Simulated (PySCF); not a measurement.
Species: PhCHF2, C7H6F2.
Geometry (GFN2-xTB, Å), atoms numbered from 1 in this order:
```xyz
15
C7H6F2 angstrom
F      2.6401   -0.7368    1.0917
C      2.1857   -0.0402    0.0145
F      2.6711   -0.6948   -1.0740
C      0.6833    0.0116   -0.0024
C     -0.0371   -1.1730   -0.0922
C     -1.4198   -1.1395   -0.0961
C     -2.0837    0.0728   -0.0099
C     -1.3655    1.2538    0.0755
C      0.0181    1.2266    0.0792
H      2.6557    0.9551    0.0416
H      0.4920   -2.1115   -0.1595
H     -1.9784   -2.0605   -0.1661
H     -3.1631    0.0987   -0.0090
H     -1.8829    2.1990    0.1397
H      0.5800    2.1468    0.1449
```

The geometry is computed with GFN2-xTB (gas phase).

Take the most abundant isotopes and a rigid rotor. The values belong to one conformer with, in the numbering `[F:1][CH:2]([F:3])[c:4]1[cH:5][cH:6][cH:7][cH:8][cH:9]1`, F1–C2–C4–C5 -61°.

(1) What are A, B and C (MHz)?

(2) What kind of rotor is it?

(3) What does the inertial defect say?

(4) List the rotational levels J(Ka,Kc) to J = 5 (MHz).

## Answers

(1) Ia = 137.47, Ib = 468.35, Ic = 516.98 u·Å²; 505379 MHz·u·Å²/I gives A = 3676, B = 1079, C = 977.6 MHz.

(2) A near-prolate asymmetric top. Ray's parameter κ = (2B − A − C)/(A − C) = -0.925; −1 is the prolate and +1 the oblate limit.

(3) Not planar: Δ = Ic − Ia − Ib = -88.84 u·Å². For a rigid frame Δ = −2 Σ m c², so Σ m c² = 44.42 u·Å² lies off the ab plane: 0.05 from hydrogen and 44.37 from heavier atoms. The atom farthest from that plane is 1.10 Å away.

(4) Above 0(0,0):
J = 1: 1(0,1) 2057, 1(1,1) 4654, 1(1,0) 4755
J = 2: 2(0,2) 6167, 2(1,2) 8666, 2(1,1) 8970, 2(2,1) 16762, 2(2,0) 16765
J = 3: 3(0,3) 12325, 3(1,3) 14682, 3(1,2) 15290, 3(2,2) 22932, 3(2,1) 22947, 3(3,1) 36174, 3(3,0) 36174
J = 4: 4(0,4) 20523, 4(1,4) 22699, 4(1,3) 23714, 4(2,3) 31156, 4(2,2) 31200, 4(3,2) 44406, 4(3,1) 44407, 4(4,1) 62938, 4(4,0) 62938
J = 5: 5(0,5) 30748, 5(1,5) 32717, 5(1,4) 34238, 5(2,4) 41433, 5(2,3) 41534, 5(3,3) 54699, 5(3,2) 54700, 5(4,2) 73227, 5(4,1) 73227, 5(5,1) 97054, 5(5,0) 97054
The levels of one J sum to (2J + 1)J(J + 1)(A + B + C)/3.

Whether it is a minimum is left open (no frequencies). These are rigid-rotor constants of the computed structure; measured ground-state constants (B0) also hold zero-point vibration.

Run time: the B3LYP/pcJ-1 indirect spin-spin coupling run behind this (15 atoms in its input) took 77 s on one thread (processor not recorded).
